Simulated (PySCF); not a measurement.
C4H12AlN (SMILES C[N](C)[Al]([CH3])[CH3]), singlet, at a GFN2-xTB geometry (such geometries of metal compounds can be far from the true shape).

Here is a job for PySCF.
```python
from pyscf import gto, scf, dft

mol = gto.Mole()
mol.atom = '''
    Al    0.64335420   -0.34122299    0.24544451
    C     2.26829340   -0.21083888   -0.90180817
    H     3.11216793   -0.73505805   -0.44335818
    H     2.58873028    0.82250464   -1.06674958
    H     2.12311992   -0.65012812   -1.89359136
    C     0.58564143   -1.30283459    1.99060596
    H    -0.14206329   -2.12017088    2.00017160
    H     0.32354707   -0.64753813    2.82701338
    H     1.55949211   -1.74270275    2.22563194
    N    -0.86959466    0.46121669   -0.33175696
    C    -0.97612857    1.19447316   -1.57771989
    C    -2.12379542    0.44966835    0.39507536
    H    -1.73064426    0.74956420   -2.23924094
    H    -1.25929406    2.24035091   -1.40220623
    H    -0.01155851    1.17449329   -2.08530285
    H    -2.44986759    1.46770082    0.64434395
    H    -2.92121778   -0.02308589   -0.19269077
    H    -1.99291887   -0.11135611    1.32057952
'''
mol.basis = 'pcseg-0'
mol.verbose = 4
mol.max_memory = 1800
mol.build()

mf = dft.RKS(mol)
mf.xc = 'pbe'
mf = mf.density_fit(auxbasis='def2-universal-jkfit')
mf.kernel()
```

### Question
What does this run give for the Mulliken (on the basis functions themselves) charges in atom order, HOMO energy, HOMO-LUMO gap, dipole moment, number of basis functions, total energy?

### Answer

```json
{
 "Mulliken (on the basis functions themselves) charges in atom order": "Al1 1.41, C2 -1.15, H3 0.22, H4 0.22, H5 0.22, C6 -1.15, H7 0.22, H8 0.22, H9 0.22, N10 -0.94, C11 -0.35, C12 -0.35, H13 0.20, H14 0.20, H15 0.21, H16 0.20, H17 0.20, H18 0.21",
 "HOMO energy": "-4.74 eV",
 "HOMO-LUMO gap": "4.29 eV",
 "dipole_moment": "0.84 D",
 "number_of_basis_functions": "82",
 "total_energy": "-455.6228 Eh"
}
```
